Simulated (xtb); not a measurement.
xtb input (GFN2-xTB):

```bash
xtb mol.xyz --gfn 2 --sp --chrg 1 --uhf 0
```
mol.xyz:
```
15

C     -1.57856871     0.28212107     0.32607735
C     -0.67473686    -0.97801989     0.23132737
C      0.52271106    -0.02299691     0.31765986
C     -0.36757241     1.14705315    -0.12026924
N      1.72154696    -0.34219060    -0.56423180
H     -1.87445202     0.49447578     1.35107140
H     -2.45723394     0.30370945    -0.31106716
H     -0.75346054    -1.44477309    -0.75308983
H     -0.75896077    -1.74448380     0.99753948
H      0.91894751     0.08644215     1.32527983
H     -0.20210701     2.10802881     0.36013533
H     -0.35935553     1.28178573    -1.20420319
H      2.18216141    -1.20769606    -0.27026599
H      2.41589853     0.40938059    -0.53781381
H      1.42673521    -0.46047987    -1.53673557
```

Output:

```
-----------------------------------------------------------
     |                   =====================                   |
     |                           x T B                           |
     |                   =====================                   |
     |                         S. Grimme                         |
     |          Mulliken Center for Theoretical Chemistry        |
     |                    University of Bonn                     |
      -----------------------------------------------------------

   xtb is free software: you can redistribute it and/or modify it under
   the terms of the GNU Lesser General Public License as published by
   the Free Software Foundation, either version 3 of the License, or
   (at your option) any later version.

   xtb is distributed in the hope that it will be useful,
   but WITHOUT ANY WARRANTY; without even the implied warranty of
   MERCHANTABILITY or FITNESS FOR A PARTICULAR PURPOSE.  See the
   GNU Lesser General Public License for more details.

   Cite this work as:
   * C. Bannwarth, E. Caldeweyher, S. Ehlert, A. Hansen, P. Pracht,
     J. Seibert, S. Spicher, S. Grimme, WIREs Comput. Mol. Sci., 2020, 11,
     e01493. DOI: 10.1002/wcms.1493

   for GFN2-xTB:
   * C. Bannwarth, S. Ehlert and S. Grimme., J. Chem. Theory Comput., 2019,
     15, 1652-1671. DOI: 10.1021/acs.jctc.8b01176
   for GFN1-xTB:
   * S. Grimme, C. Bannwarth, P. Shushkov, J. Chem. Theory Comput., 2017,
     13, 1989-2009. DOI: 10.1021/acs.jctc.7b00118
   for GFN0-xTB:
   * P. Pracht, E. Caldeweyher, S. Ehlert, S. Grimme, ChemRxiv, 2019, preprint.
     DOI: 10.26434/chemrxiv.8326202.v1
   for GFN-FF:
   * S. Spicher and S. Grimme, Angew. Chem. Int. Ed., 2020, 59, 15665-15673.
     DOI: 10.1002/anie.202004239

   for ALPB and GBSA implicit solvation:
   * S. Ehlert, M. Stahn, S. Spicher, S. Grimme, J. Chem. Theory Comput.,
     2021, 17, 4250-4261. DOI: 10.1021/acs.jctc.1c00471

   for ddCOSMO and CPCM-X implicit solvation:
   * M. Stahn, S. Ehlert, S. Grimme, J. Phys. Chem. A,
     2023, XX, XXXX-XXXX. DOI: 10.1021/acs.jpca.3c04382

   for DFT-D4:
   * E. Caldeweyher, C. Bannwarth and S. Grimme, J. Chem. Phys., 2017,
     147, 034112. DOI: 10.1063/1.4993215
   * E. Caldeweyher, S. Ehlert, A. Hansen, H. Neugebauer, S. Spicher,
     C. Bannwarth and S. Grimme, J. Chem. Phys., 2019, 150, 154122.
     DOI: 10.1063/1.5090222
   * E. Caldeweyher, J.-M. Mewes, S. Ehlert and S. Grimme, Phys. Chem. Chem. Phys.
     2020, 22, 8499-8512. DOI: 10.1039/D0CP00502A

   for sTDA-xTB:
   * S. Grimme and C. Bannwarth, J. Chem. Phys., 2016, 145, 054103.
     DOI: 10.1063/1.4959605

   in the mass-spec context:
   * V. Asgeirsson, C. Bauer and S. Grimme, Chem. Sci., 2017, 8, 4879.
[...]
          |                Property Printout                |
           -------------------------------------------------

    * Orbital Energies and Occupations

         #    Occupation            Energy/Eh            Energy/eV
      -------------------------------------------------------------
         1        2.0000           -0.8917475             -24.2657
       ...           ...                  ...                  ...
         3        2.0000           -0.8077104             -21.9789
         4        2.0000           -0.8007775             -21.7903
         5        2.0000           -0.7938645             -21.6022
         6        2.0000           -0.7547609             -20.5381
         7        2.0000           -0.7279620             -19.8089
         8        2.0000           -0.7138122             -19.4238
         9        2.0000           -0.6876198             -18.7111
        10        2.0000           -0.6508710             -17.7111
        11        2.0000           -0.6494796             -17.6732
        12        2.0000           -0.6339218             -17.2499
        13        2.0000           -0.6034948             -16.4219
        14        2.0000           -0.5967485             -16.2384
        15        2.0000           -0.5826613             -15.8550 (HOMO)
        16                         -0.2712251              -7.3804 (LUMO)
        17                         -0.1691589              -4.6030
        18                         -0.1474071              -4.0112
        19                         -0.1441605              -3.9228
        20                         -0.1200747              -3.2674
        21                         -0.0894680              -2.4345
        22                         -0.0478949              -1.3033
        23                         -0.0302698              -0.8237
        24                         -0.0239132              -0.6507
        25                          0.0363607               0.9894
        26                          0.0381247               1.0374
       ...                                ...                  ...
        30                          0.2058609               5.6018
      -------------------------------------------------------------
                  HL-Gap            0.3114362 Eh            8.4746 eV
             Fermi-level           -0.4269432 Eh          -11.6177 eV

     #   Z          covCN         q      C6AA      α(0)
     1   6 C        4.046    -0.064    21.647     6.609
     2   6 C        3.968    -0.079    21.931     6.654
     3   6 C        4.026     0.016    20.221     6.388
     4   6 C        3.968    -0.079    21.931     6.654
     5   7 N        3.480    -0.141    24.045     7.283
     6   1 H        0.925     0.077     2.008     2.216
     7   1 H        0.925     0.079     1.988     2.205
     8   1 H        0.924     0.068     2.105     2.269
     9   1 H        0.925     0.076     2.018     2.221
    10   1 H        0.925     0.097     1.809     2.103
    11   1 H        0.925     0.076     2.018     2.221
    12   1 H        0.924     0.068     2.105     2.269
    13   1 H        0.859     0.268     0.818     1.417
    14   1 H        0.859     0.268     0.818     1.417
    15   1 H        0.859     0.269     0.814     1.413

 Mol. C6AA /au·bohr⁶  :       1295.237477
 Mol. C8AA /au·bohr⁸  :      27650.159584
 Mol. α(0) /au        :         53.339381

Wiberg/Mayer (AO) data.
largest (>0.10) Wiberg bond orders for each atom

 ---------------------------------------------------------------------------
     #   Z sym  total        # sym  WBO       # sym  WBO       # sym  WBO
 ---------------------------------------------------------------------------
     1   6 C    3.978 --     2 C    0.994     4 C    0.994     6 H    0.978
                             7 H    0.977
     2   6 C    3.975 --     3 C    1.000     1 C    0.994     9 H    0.976
                             8 H    0.973
     3   6 C    3.882 --     4 C    1.000     2 C    1.000    10 H    0.962
                             5 N    0.883
     4   6 C    3.975 --     3 C    1.000     1 C    0.994    11 H    0.976
                            12 H    0.973
     5   7 N    3.664 --    14 H    0.913    13 H    0.913    15 H    0.910
                             3 C    0.883
     6   1 H    0.994 --     1 C    0.978
     7   1 H    0.994 --     1 C    0.977
     8   1 H    0.995 --     2 C    0.973
     9   1 H    0.994 --     2 C    0.976
    10   1 H    0.991 --     3 C    0.962
    11   1 H    0.994 --     4 C    0.976
    12   1 H    0.995 --     4 C    0.973
    13   1 H    0.928 --     5 N    0.913
    14   1 H    0.928 --     5 N    0.913
    15   1 H    0.928 --     5 N    0.910
 ---------------------------------------------------------------------------

Topologies differ in total number of bonds
Writing topology from bond orders to xtbtopo.mol

molecular dipole:
                 x           y           z       tot (Debye)
 q only:        2.201      -0.442      -0.747
   full:        2.539      -0.513      -0.883       6.957
molecular quadrupole (traceless):
                xx          xy          yy          xz          yz          zz
 q only:        8.955      -2.872      -4.681      -4.954       0.876      -4.274
  q+dip:        8.301      -2.819      -5.458      -4.488       1.181      -2.844
Note: The following floating-point exceptions are signalling: IEEE_UNDERFLOW_FLAG IEEE_DENORMAL
normal termination of xtb
   full:        8.939      -2.980      -5.377      -4.964       1.120      -3.562

           -------------------------------------------------
          | TOTAL ENERGY              -16.132539327907 Eh   |
          | GRADIENT NORM               0.020384917325 Eh/α |
          | HOMO-LUMO GAP               8.474610565127 eV   |
           -------------------------------------------------

------------------------------------------------------------------------
------------------------------------------------------------------------
 total:
 SCF:
```
